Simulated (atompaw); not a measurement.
## Ho: PAW (atompaw) pseudisation with LDA (PW92), scalar-relativistic reference atom.

* Element: Ho
* Generator: atompaw 4.2.0.5
* Type: PAW
* Functional: LDA (PW92)
* Relativity: scalar-relativistic
* Frozen core: [Kr] 4d10 4f10
* Valence charge: 11
* Reference configuration: 5s2 5p6 5d1 6s1 6p0 (charge +1)
* Partial waves: 5s (bound): rc 2.15 bohr; 6s (bound): rc 2.20 bohr; 5p (bound): rc 2.20 bohr; 6p (bound, empty): rc 2.20 bohr; 5d (bound): rc 2.05 bohr; 5d channel at 0.1 Ry: rc 2.20 bohr
* Local potential: troulliermartins scheme with l = 3 at 1 Ry, radius 1.90 bohr
* Core correction: smooth core density matched at 1.10 bohr
* Augmentation charge: sinc compensation charge, radius 1.75 bohr; PAW radius 2.20 bohr; waves and projectors: custom rrkj gramschmidtortho

(1) Is a potential produced?

## Answers

(1) No. atompaw 4.2.0.5 stopped with "atompaw: The overlap operator has at least one negative eigenvalue!": the overlap operator built from these waves and projectors is not positive definite.

The atompaw run behind this lasted 14 s of wall time on one thread (processor not recorded).
